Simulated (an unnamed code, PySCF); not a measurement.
# Tl(CN)3 in two programs

Tl(CN)3 (singlet), relaxed with PySCF 2.14.0, RKS PBE0, Tl def2-SVP with ECP60, C def2-SVP, N def2-SVP; non-relativistic Hamiltonian with scalar-relativistic core potentials where named; density fitting; no spin-orbit coupling:

```xyz
7

Tl    0.5431    0.0000    0.0000
C    -0.5216    0.0000    1.8408
N    -1.1023    0.0000    2.8451
C    -0.5216    0.0000   -1.8408
N    -1.1023    0.0000   -2.8451
C     2.6692    0.0000    0.0000
N     3.8293    0.0000    0.0000
```

There the HOMO–LUMO gap is 6.56 eV. 

The same geometry by the unnamed code (PBE, PAW, a periodic box with 9 Å of vacuum):

| spin-orbit coupling | gap (eV) | largest force component (eV/Å) |
| --- | --- | --- |
| without | 4.30 | 0.53 |

Q: What does the run with spin-orbit coupling give?

A: gap (eV): 4.23, largest force component (eV/Å): 0.56. It took 22 s on 2 threads of Arm Neoverse V1, on a shared host, peak memory 2.3 GiB.

The spin-orbit runs use fully relativistic datasets of their own, so changes of a few hundredths of an eV needn't come from the coupling.

The two programs differ in functional, so their gaps don't test each other.
